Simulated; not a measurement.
Isolated molecules relaxed with PBE0-D4/def2-TZVP; ΔE leaves out vibrations. CBS: MP2 limit from def2 TZ/QZ plus the TZ coupled-cluster correction, frozen cores. DFT in def2-TZVPP. Scalar relativity is left out up to krypton. One conformer a species, not always the lowest.

Reaction (redistribution): `C[SiH2][BH][ZnH]` + `C#C[O][AlH][CH3]` → `C#C[BH][ZnH]` + `[CH3][AlH][O][SiH2]C`

`C[SiH2][BH][ZnH]`:

Cartesian coordinates in Å:
```
C 0.931 0.751 1.192
Si 0.917 0.127 -0.580
B -0.862 -0.445 -1.296
Zn -2.481 -1.036 -0.141
H 0.354 1.675 1.283
H 1.948 0.958 1.531
H 0.492 0.012 1.867
H 1.697 -1.155 -0.654
H 1.627 1.111 -1.452
H -0.937 -0.526 -2.493
H -3.687 -1.472 0.744
```

`C#C[O][AlH][CH3]`:

```xyz
10

C     2.294    1.470    0.425
C     1.094    1.486    0.379
O    -0.186    1.525    0.334
Al   -1.351    0.286    0.010
C    -0.707   -1.498   -0.365
H     3.355    1.468    0.468
H    -2.825    0.836    0.072
H    -0.079   -1.861    0.455
H    -0.077   -1.499   -1.260
H    -1.517   -2.214   -0.518
```

`C#C[BH][ZnH]`:

Cartesian coordinates in Å:
```
C 0.870 1.668 -0.976
C 0.465 0.552 -0.720
B -0.054 -0.798 -0.344
Zn -0.956 -1.087 1.507
H 1.230 2.642 -1.213
H 0.076 -1.677 -1.148
H -1.631 -1.301 2.893
```

`[CH3][AlH][O][SiH2]C`:

```xyz
14

C     1.702   -1.560   -1.115
Al   -0.193   -1.290   -1.456
O    -1.059   -0.190   -0.517
Si   -1.533    0.915    0.577
C    -0.088    1.582    1.548
H     2.169   -0.684   -0.656
H     2.251   -1.804   -2.029
H     1.849   -2.400   -0.426
H    -1.005   -2.065   -2.571
H    -2.218    2.035   -0.126
H    -2.509    0.286    1.512
H     0.427    0.784    2.088
H     0.636    2.071    0.890
H    -0.428    2.320    2.280
```

CCSD(T)/CBS gives -272.4 kJ/mol.

Another level gave -274.1 kJ/mol. Which?
A. PBE0/def2-TZVPP
B. r2SCAN/def2-TZVPP
C. B2PLYP/def2-TZVPP
D. CCSD(T)/def2-TZVPP

C. B2PLYP -274.1, CCSD(T)/def2-TZVPP -269.7, r2SCAN -263.5, PBE0 -247.7 kJ/mol.

Largest T1 diagnostic among the species: 0.016.

From PBE to PBE0 (25 % exact exchange), in def2-TZVPP and without D4, ΔE moves by −7.1 kJ/mol.

CCSD(T)/CBS has its own doubt, a few kJ/mol, so smaller differences from it don't rank the levels.

Wall times of runs on species here (7 to 14 atoms): PBE0-D4/def2-TZVPP single point (4 runs), 1.4 to 4.3 s each on 2 to 4 threads; PBE0-D4/def2-TZVP relaxation (4 runs), 8.5 to 51 s each on 2 to 4 threads; PBE0-D4/def2-TZVP vibrational analysis (2 runs), 1.8 to 3.7 min each on 2 threads; CCSD(T)/def2-TZVPP single point (2 runs), 3 to 9.4 min each on 2 to 4 threads. They ran on various AMD EPYC and Arm Neoverse processors. The hosts were shared, so the times are rough. The program was a development build.
